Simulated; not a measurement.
Results of a calculation; reference values are marked as such.
Isoelectronic series with 47 electrons, each ion in its NIST ground configuration. Level of theory: Dirac Kohn-Sham, PBE, spin-unpolarised, spherical densities, point nucleus; open shells fill j = l - 1/2 first (a radial shooting solver on a logarithmic mesh with Libxc functionals). Total energies (hartree) and mean radii <r> (bohr) (* marks an orbital that is empty in some or all of the ions):

| ion | configuration | E (hartree) | 5s1/2* | 4d5/2 |
|---|---|---|---|---|
| Ag | [Kr] 4d10 5s1 | -5317.24063 | 3.166 | 1.429 |
| Te5+ | [Kr] 4d10 5s1 | -6791.28192 | 1.814 | 0.9569 |
| La10+ | [Kr] 4d10 5s1 | -8472.0874 | 1.372 | 0.7528 |
| Sm15+ | [Kr] 4d10 4f1 | -10365.7577 | 1.127 | 0.6323 |
| Ho20+ | [Kr] 4d10 4f1 | -12481.2499 | 0.9541 | 0.5439 |
| Hf25+ | [Kr] 4d10 4f1 | -14827.1818 | 0.8280 | 0.4780 |
| Ir30+ | [Kr] 4d10 4f1 | -17415.1675 | 0.7309 | 0.4268 |
| Pb35+ | [Kr] 4d10 4f1 | -20259.4200 | 0.6532 | 0.3857 |
| Fr40+ | [Kr] 4d10 4f1 | -23377.4891 | 0.5893 | 0.3519 |
| U45+ | [Kr] 4d10 4f1 | -26791.3605 | 0.5355 | 0.3236 |
| Bk50+ | [Kr] 4d10 4f1 | -30529.1277 | 0.4893 | 0.2995 |
| No55+ | [Kr] 4d10 4f1 | -34627.6344 | 0.4489 | 0.2787 |

Run times: 12 timed runs behind this took 0.14 to 0.15 s of wall time each (median 0.15 s), on one thread (processor not recorded).
